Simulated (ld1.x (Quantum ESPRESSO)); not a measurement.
## Pseudopotential generation for actinium: ultrasoft, LDA (PZ), scalar-relativistic.

The input file (ld1.x (Quantum ESPRESSO) 7.5):

```
&input
   title='Ac', zed=89., rel=1, dft='PZ', iswitch=3,
   config='[Rn] 5f-2 6d1 7s2 7p0',
   nld=4, rlderiv=4.10, eminld=-5.0, emaxld=5.0, deld=0.02
 /
 &inputp
   pseudotype=3, tm=.true., lloc=-1, rcloc=3.60,
   nlcc=.false.,
   which_augfun='PSQ', rmatch_augfun_nc=.true.,
   file_pseudopw='Ac.UPF', file_wfcaegen='ae.wfc', file_wfcncgen='nc.wfc', file_beta='beta', file_chi='chi', file_wfcusgen='us.wfc'
 /
7
6S  1  0   2.00   0.00  2.45  2.60  0.0
7S  2  0   2.00   0.00  2.45  2.60  0.0
6P  2  1   6.00   0.00  2.55  2.85  0.0
7P  3  1   0.00   0.00  2.55  2.85  0.0
6D  3  2   1.00   0.00  2.70  3.50  0.0
6D  3  2   0.00   3.70  2.70  3.50  0.0
5F  4  3  -2.00  -0.20  3.00  3.80  0.0
 &test
   configts(1)='6s2 6p6 6d1 7s2 7p0'
 /
```

Command:

```bash
ld1.x < Ac.in > Ac.out
```

Resulting log (shortened: banner, matrices, multipoles, cross overlaps and the repeated all-electron block are left out):

```
[... start of the log left out ...]
     s(4P/4P) =  1.000000  <r> =   0.3628  <r2> =    0.1494  r(max) =   0.3409
     s(3D/3D) =  1.000000  <r> =   0.1443  <r2> =    0.0243  r(max) =   0.1193
     s(5S/5S) =  1.000000  <r> =   0.7135  <r2> =    0.5691  r(max) =   0.6696
     s(5P/5P) =  1.000000  <r> =   0.8046  <r2> =    0.7268  r(max) =   0.7493
     s(4D/4D) =  1.000000  <r> =   0.3775  <r2> =    0.1641  r(max) =   0.3452
     s(6S/6S) =  1.000000  <r> =   1.5965  <r2> =    2.8481  r(max) =   1.4533
     s(5D/5D) =  1.000000  <r> =   0.9611  <r2> =    1.0507  r(max) =   0.8597
     s(4F/4F) =  1.000000  <r> =   0.3788  <r2> =    0.1688  r(max) =   0.3009
     s(6P/6P) =  1.000000  <r> =   1.9754  <r2> =    4.3974  r(max) =   1.7531
     s(6D/6D) =  1.000000  <r> =   3.5370  <r2> =   14.9041  r(max) =   2.6482
     s(7S/7S) =  1.000000  <r> =   4.3023  <r2> =   20.8772  r(max) =   3.7112
     s(7P/7P) =  1.000000  <r> =   6.2057  <r2> =   43.8852  r(max) =   5.2011

     ------------------------ End of All-electron run ------------------------

     --------------------- Generating US pseudopotential ---------------------

      Generating local potential from pseudized AE potential:
      Matching radius rcloc =   3.6000

      Local pseudo, rcloc= 3.620 Estimated cut-off energy=     1.88 Ry
      Wfc-us  6S rcutus= 2.615  Estimated cut-off energy=     8.21 Ry
      Wfc-us  7S rcutus= 2.615  Estimated cut-off energy=    16.54 Ry
      Wfc-us  6P rcutus= 2.819  Estimated cut-off energy=    10.63 Ry
      Wfc-us  7P rcutus= 2.819  Estimated cut-off energy=    18.95 Ry
      Wfc-us  6D rcutus= 3.530  Estimated cut-off energy=     9.16 Ry
      Wfc-us  6D rcutus= 3.530  Estimated cut-off energy=    11.26 Ry
      Wfc-us  5F rcutus= 3.805  Estimated cut-off energy=     9.92 Ry
           3        1290        1289   100.62126633126432

 %%%%%%%%%%%%%%%%%%%%%%%%%%%%%%%%%%%%%%%%%%%%%%%%%%%%%%%%%%%%%%%%%%%%%%%%%%%%%%
     Error in routine compute_chi (1):
     n is too large
 %%%%%%%%%%%%%%%%%%%%%%%%%%%%%%%%%%%%%%%%%%%%%%%%%%%%%%%%%%%%%%%%%%%%%%%%%%%%%%

     stopping ...
```

The run stopped because near the origin the numerical χ = (ε − T − V_loc)φ did not join its small-r series within 0.05 bohr.

The run took about 0.22 s on one core of a shared server CPU.
